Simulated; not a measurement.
Species: No. Configuration: [Rn] 5f14 7s2. All-electron calculation, non-relativistic Kohn-Sham, PBE, spin-unpolarised, spherical densities, point nucleus; relativity is left out, which matters for an element this heavy. Program: a radial shooting solver on a logarithmic mesh with Libxc functionals.

Normalised radial functions P(r) = r R(r), r in bohr:

| r | 5s | 6p |
|---|---|---|
| 0.002979 | 0.2009 | 0.0077 |
| 0.004853 | 0.2630 | 0.0185 |
| 0.007969 | 0.2868 | 0.0424 |
| 0.01298 | 0.1938 | 0.0856 |
| 0.02132 | -0.0910 | 0.1429 |
| 0.03473 | -0.4253 | 0.1557 |
| 0.05657 | -0.2887 | 0.0172 |
| 0.0929 | 0.4952 | -0.2102 |
| 0.1513 | 0.3084 | -0.0518 |
| 0.2465 | -0.9023 | 0.3134 |
| 0.4049 | 0.3962 | -0.1950 |
| 0.6595 | 1.5078 | -0.3222 |
| 1.083 | 0.4494 | 0.6584 |
| 1.764 | 0.0234 | 0.8244 |
| 2.874 | 0.0001 | 0.3024 |
| 4.72 | 0.0000 | 0.0350 |
| 7.689 | 0.0000 | 0.0008 |
| 12.63 | 0.0000 | 0.0000 |

5s: eigenvalue -326.91 eV, 4 radial nodes at r = 0.0188, 0.0691, 0.169, 0.371 bohr, <r> = 0.643 bohr, 90 % of the charge inside 0.904 bohr. 6p: eigenvalue -23.558 eV, 4 radial nodes at r = 0.0587, 0.160, 0.357, 0.787 bohr, <r> = 1.69 bohr, 90 % of the charge inside 2.46 bohr.

Run time: the run behind this took 0.11 s of wall time on one thread (processor not recorded).
